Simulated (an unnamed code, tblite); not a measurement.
Cost and result up the ladder for trans-Cr(acnac)2 (C₁₀H₁₆CrN₂O₂) (31 atoms). Charge 0, multiplicity 5. Geometry: PBE-D4/def2-SVP.

```csv
atom,x (Å),y (Å),z (Å)
Cr1,-0.0005,-0.0001,0.0010
O2,1.5529,-1.1803,0.1361
C3,1.6095,-2.4667,0.0180
C4,2.9908,-3.0589,0.1830
C5,0.5116,-3.3040,-0.2428
C6,-0.8298,-2.8578,-0.4162
C7,-1.9060,-3.8864,-0.6916
N8,-1.1714,-1.5771,-0.3448
H9,3.0026,-4.1596,0.0797
H10,3.6765,-2.6160,-0.5692
H11,3.3960,-2.7828,1.1788
H12,0.7002,-4.3832,-0.3190
H13,-1.5029,-4.9149,-0.7352
H14,-2.4111,-3.6696,-1.6564
H15,-2.6855,-3.8519,0.0985
H16,-2.1748,-1.4039,-0.4902
O17,-1.5537,1.1803,-0.1336
C18,-1.6101,2.4666,-0.0147
C19,-2.9914,3.0591,-0.1787
C20,-0.5120,3.3037,0.2459
C21,0.8296,2.8574,0.4176
C22,1.9071,3.8865,0.6857
N23,1.1709,1.5766,0.3459
H24,-3.0038,4.1593,-0.0697
H25,-3.3947,2.7883,-1.1768
H26,-3.6784,2.6119,0.5697
H27,-0.7005,4.3829,0.3231
H28,1.4989,4.9106,0.7674
H29,2.6608,3.8780,-0.1299
H30,2.4447,3.6490,1.6277
H31,2.1743,1.4031,0.4907
```

The unnamed code on 2 threads of AMD EPYC 7R13 on a shared host and a share (18 GiB) of an NVIDIA H100 80GB HBM3; xTB runs through tblite on one thread. Times are rough, summed over both states, and most runs start from the orbitals of an earlier one. No level here is sound enough to serve as a yardstick. The other state is a quartet, and no other spin of it was run.

The xTB rows come from tblite. Single mean-field runs in def2-TZVP are fitted with def2-universal-jkfit.

Run but left out: r2SCAN-D4/def2-TZVP, r2SCANh-D4/def2-TZVP, B3LYP-D4/def2-TZVP, PBE0-D4/def2-TZVP (charge +1 quartet: ⟨S²⟩ 4.08 to 4.18, where a pure state has 3.75).

Raw xTB energies of ions are shifted by several eV, and xTB has no spin-polarisation term.

```json
{"level": "GFN2-xTB", "functions": "81", "vertical IE (eV)": "10.08", "remarks": "–"}
{"level": "PBE-D4/def2-TZVP (with forces)", "functions": "575", "vertical IE (eV)": "6.00", "remarks": "spin-contaminated (⟨S²⟩ 4.01) (+1 quartet)"}
{"level": "CAM-B3LYP-D4/def2-TZVP", "functions": "575", "vertical IE (eV)": "6.65", "remarks": "spin-contaminated (⟨S²⟩ 4.04) (+1 quartet)"}
{"level": "GFN1-xTB", "functions": "97", "vertical IE (eV)": "11.78", "remarks": "–"}
```

Estimate how long each takes.

PBE-D4/def2-TZVP (with forces) 10 s; CAM-B3LYP-D4/def2-TZVP 18 s. On shared hardware such times vary by a factor of up to 3.
